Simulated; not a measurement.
The same ligand exchange along the group B, Al, Ga, In.

Program: an electronic-structure code. Geometries: PBE0-D4/def2-TZVP. ΔE: electronic, gas phase. CCSD(T)/CBS is the MP2 limit (def2-TZVPP, def2-QZVPP) plus CCSD(T) − MP2 in def2-TZVPP, frozen cores. This one scheme is used for every species. DFT in def2-TZVPP. def2 core potentials past Kr. For Ga, In, Se outer-core shells are correlated without core-valence functions, which leaves a few kJ/mol of doubt a bond. Scalar relativity is left out up to krypton. One conformer a species, not always the lowest.

| reaction | CCSD(T)/CBS(def2) (eV) |
| --- | --- |
| `C[Se]B(F)F` + H₂S → `FB(F)S` + `C[SeH]` | 0.00 |
| `C[Se][Al]([F])[F]` + H₂S → `[F][Al]([F])[SH]` + `C[SeH]` | 0.04 |
| `C[Se][Ga]([F])[F]` + H₂S → `[F][Ga]([F])[SH]` + `C[SeH]` | 0.18 |
| `C[Se][In]([F])[F]` + H₂S → `[F][In]([F])[SH]` + `C[SeH]` | ? |

Fill in the missing values. (An estimate is asked.)

The program gave: `C[Se][In]([F])[F]` + H₂S → `[F][In]([F])[SH]` + `C[SeH]`: +0.26 eV.

Largest T1 diagnostic: 0.016, for `[F][In]([F])[SH]`.

Wall-clock times of runs on species here: PBE0-D4/def2-TZVP vibrational analysis (10 runs), 2.9 s to 3 min each. They ran on 2 to 4 threads of various AMD EPYC and Arm Neoverse processors (where recorded). Some shared hosts; development build.
